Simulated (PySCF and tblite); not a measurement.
Results of a calculation; reference values are marked as such.
C₇H₁₅B, numbered as in [CH3:1][CH2:2][B:3]1[CH2:4][CH2:5][CH2:6][CH2:7][CH2:8]1.

Level: B3LYP-D3(BJ)/def2-SVPD (IEF-PCM, chloroform)//PBE0-D3(BJ)/def2-SVP, thermal terms from GFN2-xTB, symmetry numbers and mirror pairs counted. Conformers within 3 kcal/mol (GFN2-xTB free energy) were kept, 6 at most. (PySCF 2.14, tblite 0.8.)

Rotational constants are equilibrium values for the commonest isotopes; dipoles come from the energy level named and are polarised by its solvent model.

Torsions listed: C1–C2–B3–C4. The 6-ring runs over atoms 3–4–5–6–7–8. Of a mirror pair one member is shown.

| conformer | shape | symmetry | weight % |
| --- | --- | --- | --- |
| 1 | 6-ring flattened chair (ring torsions 42, -60, 59, -40, 24, -25°); 164° | C1 (pair) | 86.6 |
| 2 | 6-ring flattened chair (ring torsions -41, 60, -60, 41, -24, 24°); 91° | Cs | 13.2 |
| 3 | 6-ring twist-boat (ring torsions -57, 36, 22, -56, 34, 21°); 10° | C1 (pair) | 0.3 |

Sets of constants, in random order:

```
set  A (MHz)  B (MHz)  C (MHz)  abs μa (D)  abs μb (D)  abs μc (D)
  P     3388     1302     1088        0.01        0.00        0.14
  Q     3680     1246      986        0.02        0.07        0.08
  R     3728     1239     1002        0.02        0.09        0.03
```

Q: Match each set to its conformer.

A: P is conformer 2, Q is conformer 1, R is conformer 3.

Timing: the run behind this (23 atoms in its input) took 9.8 min of wall time on one thread of Intel Xeon. The host was shared with other jobs.
